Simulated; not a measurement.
Effect of the nuclear size on the einsteinium ion Es2+, [Rn] 5f11. All-electron calculation, Dirac Kohn-Sham, PBE, spin-unpolarised, spherical densities, finite nucleus; open shells fill j = l - 1/2 first; Fermi nuclear charge, rms radius 5.85 fm. Program: a radial shooting solver on a logarithmic mesh with Libxc functionals. The rms radius is varied about that value; shifts are against it.

\begin{tabular}{lrrrrrrrrr}
rms radius (fm) & total energy shift (eV) & density at nucleus (e/bohr^3) & 1s1/2 shift (meV) & 2s1/2 shift (meV) & 5p1/2 shift (meV) & 6s1/2 shift (meV) & 6p1/2 shift (meV) & 5f7/2 shift (meV) & 7s1/2 (empty) shift (meV) \\ \hline
5.2303 & -144 & 1.208e+07 & -54500 & -9930 & -16.7 & -35.7 & -2.79 & 2.11 & -4.74 \\
5.3006 & -128 & 1.197e+07 & -48400 & -8820 & -14.8 & -31.7 & -2.48 & 1.88 & -4.21 \\
5.8505 & 0 & 1.12e+07 & 0.000 & 0.000 & 0.000 & 0.000 & 0.000 & 0.000 & 0.000 \\
6.2717 & 101 & 1.069e+07 & 38100 & 6940 & 11.7 & 24.9 & 1.96 & -1.48 & 3.31 \\
7.1201 & 311 & 9.806e+06 & 117000 & 21400 & 36.3 & 76.8 & 6.06 & -4.56 & 10.2 \\
\end{tabular}

Slopes of the eigenvalues against <r^2> in GHz/fm^2, as finite differences over the two radii next to the reference (eigenvalue slopes, not the field-shift constants of lines): 1s1/2 1860000, 2s1/2 339000, 5p1/2 571, 6s1/2 1220, 6p1/2 95.5, 5f7/2 -72.3, 7s1/2 (empty) 162.

Run times: 5 timed runs behind this took 0.18 to 0.19 s of wall time each (median 0.18 s), on one thread (processor not recorded).
